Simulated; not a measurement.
Fm2+, configuration [Rn] 5f(up 6, down 6) (spins set by hand, not the high-spin state).

Calculated with a radial shooting solver on a logarithmic mesh with Libxc functionals: scalar-relativistic Kohn-Sham, PBE, spin-polarised, spherical densities, finite nucleus; Fermi nuclear charge, rms radius 5.89 fm (estimated from 0.836 A^(1/3) + 0.57 fm).

Energy parts (eV):
total: -944018.10
kinetic: 1153379.21
electron-nucleus: -2428335.35
Hartree: 345906.43
exchange-correlation: -14968.39

Orbitals (lengths in bohr, moments of r in powers of bohr; <r^-3> diverges for s and p1/2; r(max) is where P^2 peaks; r(90%) holds 90 % of the orbital's charge):
| orbital | occ. | eigenvalue (eV) | <r^-3> | r(max) | r(90%) |
|---|---|---|---|---|---|
| 1s | 2 | -142574.0 | - | 0.006920 | 0.0225 |
| 2s | 2 | -27562.66 | - | 0.04225 | 0.0790 |
| 2p | 6 | -22160.66 | 68330 | 0.03708 | 0.0789 |
| 3s | 2 | -7149.787 | - | 0.1203 | 0.191 |
| 3p | 6 | -5678.217 | 17130 | 0.1253 | 0.204 |
| 3d | 10 | -4561.175 | 1750 | 0.1029 | 0.193 |
| 4s | 2 | -1916.250 | - | 0.2669 | 0.399 |
| 4p | 6 | -1437.190 | 4707 | 0.2895 | 0.439 |
| 4d | 10 | -1011.567 | 445.5 | 0.2919 | 0.464 |
| 4f | 14 | -581.1195 | 102.8 | 0.2496 | 0.467 |
| 5s | 2 | -450.4089 | - | 0.5431 | 0.798 |
| 5p | 6 | -296.8317 | 1215 | 0.6083 | 0.913 |
| 5d | 10 | -151.2250 | 96.44 | 0.6780 | 1.08 |
| 6s | 2 | -74.5946 | - | 1.141 | 1.78 |
| 6p | 6 | -39.6437 | 177.0 | 1.396 | 2.32 |
| 5f | 12 | -19.7014 | 11.38 | 0.8248 | 1.79 |

The highest occupied level is 5f at -19.701 eV. The density falls to 0.001 e/bohr^3 at r = 3.50 bohr.

Timing: the calculation behind this took 0.38 s on one thread (processor not recorded).
